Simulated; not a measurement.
Hs II, 107 electrons, occupied as [Rn] 5f14 6d5 7s2. Calculated with a radial shooting solver on a logarithmic mesh with Libxc functionals: scalar-relativistic Kohn-Sham, PBEsol, spin-polarised, spherical densities, finite nucleus; open shells are filled with parallel spins first (spin-orbit coupling, left out, can overturn this in heavy ions); Fermi nuclear charge, rms radius 5.97 fm (estimated from 0.836 A^(1/3) + 0.57 fm).

X-ray form factor f0, the Fourier transform of the density (f0(0) = 107):

sin(theta)/lambda (1/angstrom)  f0 (electrons)
0.05                                   105.725
0.1                                    102.303
0.15                                    97.632
0.2                                     92.530
0.25                                    87.471
0.3                                     82.648
0.4                                     73.876
0.5                                     66.291
0.6                                     59.849
0.8                                     49.856
1                                       42.669
1.25                                    36.146
1.5                                     31.151
2                                       23.309

Time and hardware: the run behind this took 0.61 s of wall time on one thread (processor not recorded).
